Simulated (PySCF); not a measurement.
Identify the unknown among the candidates.

All candidates are C6H9NS.

* Polarisability: 97.2 au [PBE0/def2-SVPD]
* Dipole: 3.28 D [PBE0/def2-SVPD]
* Rotational structure: rotational constants A, B, C: 3.692, 0.993, 0.896 GHz [GFN2-xTB]
* 1H NMR: chemical shifts (computed TMS as zero) by class: 10.51 (1 H), 7.80 (1 H), 3.25 (1 H), 3.25 (1 H), 3.22 (1 H), 3.18 (1 H), 2.54 (1 H), 2.45 (1 H), 2.19 (1 H) ppm [GIAO PBE0/pcSseg-1]
* UV, first state: lowest singlet excitation: 2.45 eV (506 nm, f = 0.000) [TDDFT PBE0/def2-SVPD]
* 13C NMR: chemical shifts (computed TMS as zero) by class: 284.8 (1 C), 177.9 (1 C), 58.1 (1 C), 56.4 (1 C), 53.5 (1 C), 34.9 (1 C) ppm [GIAO PBE0/pcSseg-1]
* NMR, other nuclei: isotropic shieldings of nuclei other than C and H, by class: -86 (1 N), -448 (1 S) ppm [GIAO PBE0/pcSseg-1]
* Triplet: lowest triplet excitation (Tamm–Dancoff): 1.99 eV [TDA PBE0/def2-SVPD]

Gas-phase values; electronic properties from PySCF, density fitting. Levels stand in brackets. One conformer (not necessarily the lowest) at the GFN2-xTB geometry, without solvent, vibrations or thermal averaging. Each NMR value is the plain mean over a class of atoms that symmetry, rotation or inversion makes alike.

Problem. Which candidate is it?
A. `CC(=S)C1=CCNC1`
B. `[H]/N=C\[C@H]1CCC(=S)C1`
C. `C[C@@H](S)[C@H]1C[C@@H]1C#N`

Solution. B. It is `[H]/N=C\[C@H]1CCC(=S)C1`. Numbering: `[H]/[N:1]=[CH:2]\[C@H:3]1[CH2:4][CH2:5][C:6](=[S:7])[CH2:8]1`. Its formula, C6H9NS, gives 3 degrees of unsaturation: 1 ring and 2 π bonds in the structure found. 6 carbons fall into 6 classes; from least to most shielded: thiocarbonyl carbon [C6] (284.8 ppm), imine carbon [C2] (177.9 ppm), ring CH2 carbon [C8] (58.1 ppm), sp3 CH carbon [C3] (56.4 ppm), ring CH2 carbon [C5] (53.5 ppm), ring CH2 carbon [C4] (34.9 ppm). Hydrogen classes from least to most shielded: 1 H on an imine nitrogen, N1 (10.51 ppm), 1 H on an imine carbon, C2 (7.80 ppm), 1 H on a ring CH2 carbon, C8 (3.25 ppm), 1 H on a ring CH2 carbon, C5 (3.25 ppm), 1 H on a ring CH2 carbon, C5 (3.22 ppm), 1 H on a ring CH2 carbon, C8 (3.18 ppm), 1 H on an sp3 CH carbon, C3 (2.54 ppm), 1 H on a ring CH2 carbon, C4 (2.45 ppm), 1 H on a ring CH2 carbon, C4 (2.19 ppm). The other shieldings belong to: -86 ppm, imine nitrogen [N1]; -448 ppm, thiocarbonyl sulfur [S7]. S1 is mainly HOMO→LUMO (weight 0.99); the largest Löwdin shares of the orbital it empties are 0.75 on the thiocarbonyl sulfur, 0.13 on the thiocarbonyl carbon and 0.04 on each of 2 atoms of one kind (ring CH2 carbon), of the orbital it fills 0.38 on the thiocarbonyl carbon, 0.38 on the thiocarbonyl sulfur and 0.06 on each of 2 atoms of one kind (ring CH2 carbon). The optimised geometry has point group C1 and is an asymmetric top.

The others, at the same levels:
- `C[C@@H](S)[C@H]1C[C@@H]1C#N` fails: its computed 13C shifts are 126.1 (1 C), 48.5 (1 C), 36.7 (1 C), 29.4 (1 C), 21.7 (1 C), 6.2 (1 C) ppm, 1H shifts are 1.84 (1 H), 1.60 (3 H), 1.43 (1 H), 1.28 (1 H), 1.13 (1 H), 1.05 (1 H), 0.89 (1 H) ppm and rotational constant A is 2.815 GHz (against 3.692 GHz).
- `CC(=S)C1=CCNC1` fails: its computed 13C shifts are 248.9 (1 C), 157.4 (1 C), 142.7 (1 C), 62.3 (1 C), 61.7 (1 C), 39.4 (1 C) ppm, 1H shifts are 6.69 (1 H), 4.28 (2 H), 4.21 (2 H), 3.23 (3 H), 0.94 (1 H) ppm and rotational constant A is 3.432 GHz (against 3.692 GHz).

Each candidate is one conformer, not necessarily the lowest. Dipoles, sizes and rotational constants follow the conformer. The torsions of the flexible species, by atom-mapped SMILES:
- `[CH3:1][C@@H:2]([SH:3])[C@H:4]1[CH2:5][C@@H:6]1[C:7]#[N:8]`: C1–C2–C4–C5 94°, H–S3–C2–C1 63°

The conformers of `[H]/N=C\[C@H]1CCC(=S)C1` and `CC(=S)C1=CCNC1` aren't listed.

Wall-clock times with 17 atoms in the input: PBE0/pcSseg-1 NMR shielding (3 runs), 23 to 30 s each; TDDFT PBE0/def2-SVPD, 39 s. They ran on one thread of Arm Neoverse V1 (where recorded). The times give a sense of scale, and aren't a controlled comparison. Some hosts were shared with other jobs.
